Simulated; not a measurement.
Values are calculated unless marked as measured or tabulated.
All-electron atom: Lr II in [Rn] 5f14 7s2. Level of theory: Dirac Kohn-Sham, LDA (Slater exchange, Perdew-Wang correlation), spin-unpolarised, spherical densities, point nucleus (a radial shooting solver on a logarithmic mesh with Libxc functionals).

Radial electron density D(r) = 4 pi r^2 rho(r):

```
   r/bohr * D(r) (the largest magnitude, 205, reaches the edge; | marks zero)
 0.002013 |                        *
 0.002772 |                               *
 0.003787 |                                      *
 0.005215 |                                            *
 0.007124 |                                             *
 0.009811 |                                           *
   0.0134 |                                       *
  0.01831 |                                        *
  0.02522 |                                                *
  0.03445 |                                                      *
  0.04744 |                                                 *
  0.06481 |                                            *
  0.08925 |                                                    *
   0.1219 |                                                 *
   0.1666 |                                    *
   0.2294 |                                        *
   0.3134 |                               *
   0.4316 |               *
   0.5896 |              *
    0.812 |          *
    1.109 |     *
    1.515 |  *
    2.087 |*
    2.851 *
    3.926 *
    5.364 *
    7.387 *
```

D(r) has 5 maxima, at r = 0.00690, 0.0353, 0.101, 0.243, 0.544 bohr, and minima at 0.0152, 0.0623, 0.175, 0.506 bohr, inside which lie 2.14, 10.72, 30.24, 64.42 electrons.

The calculation behind this took 0.22 s on one thread (processor not recorded).
